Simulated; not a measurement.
Species: the antimony ion Sb44+. Configuration: [He] 2s1.75 2p3 3s0.25 (fractional occupations, a model configuration). Method: scalar-relativistic Kohn-Sham, XLYP, spin-unpolarised, spherical densities, finite nucleus; Fermi nuclear charge, rms radius 4.6802 fm; computed with a radial shooting solver on a logarithmic mesh with Libxc functionals.

Normalised radial functions P(r) = r R(r), r in bohr:

```
   r/bohr * 2s, o 2p, + 3s (the largest magnitude, 3.09, reaches the edge; | marks zero, & curves that meet)
 0.001088                             o +*
 0.001351                             o +*
 0.001676                             o + *
 0.002081                             o  + *
 0.002582                             o  +  *
 0.003205                             o   +  *
 0.003977                             |o  +   *
 0.004936                             |o   +   *
 0.006127                             |o    +    *
 0.007604                             | o   +     *
 0.009437                             | o    +     *
  0.01171                             |   o  +      *
  0.01454                             |    o +      *
  0.01804                             |      &     *
  0.02239                             |    +   o *
  0.02779                             |  +   *    o
  0.03449                             + *             o
   0.0428                        * +  |                   o
  0.05312                 *    +      |                      o
  0.06593         *        +          |                         o
  0.08183    *            +           |                          o
   0.1016  *                +         |                        o
    0.126    *                    +   |                    o
   0.1564          *                  |    +          o
   0.1942                 *           |         o  +
    0.241                       *     |    o             +
   0.2991                           * | o               +
   0.3712                            *|o           +
   0.4606                             &      +
   0.5717                             &  +
   0.7096                             &+
   0.8806                             &
```

2s: eigenvalue -7782.3 eV, 1 radial node at r = 0.0371 bohr, <r> = 0.118 bohr, 90 % of the charge inside 0.181 bohr. 2p: eigenvalue -7397.6 eV, 0 radial nodes, <r> = 0.102 bohr, 90 % of the charge inside 0.164 bohr. 3s: eigenvalue -3281.6 eV, 2 radial nodes at r = 0.0353, 0.140 bohr, <r> = 0.276 bohr, 90 % of the charge inside 0.400 bohr.

Time and hardware: the run behind this took 0.04 s (wall time) on one thread (processor not recorded).
